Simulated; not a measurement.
The americium ion Am40+, 55 electrons, occupied as [Kr] 4d10 4f9. Method: non-relativistic Kohn-Sham, TPSS, spin-polarised, spherical densities, point nucleus; open shells are filled with parallel spins first (spin-orbit coupling, left out, can overturn this in heavy ions); meta-GGA in the generalised Kohn-Sham scheme; relativity is left out, which matters for an element this heavy; computed with a radial shooting solver on a logarithmic mesh with Libxc functionals.

X-ray form factor f0, the Fourier transform of the density (f0(0) = 55):

| sin(theta)/lambda (1/angstrom) | f0 (electrons) |
|---|---|
| 0.05 | 54.933 |
| 0.1 | 54.733 |
| 0.15 | 54.403 |
| 0.2 | 53.944 |
| 0.25 | 53.363 |
| 0.3 | 52.665 |
| 0.4 | 50.948 |
| 0.5 | 48.858 |
| 0.6 | 46.473 |
| 0.8 | 41.153 |
| 1 | 35.639 |
| 1.25 | 29.271 |
| 1.5 | 24.052 |
| 2 | 17.380 |

The run behind this needed 0.17 s of wall time on one thread (processor not recorded).
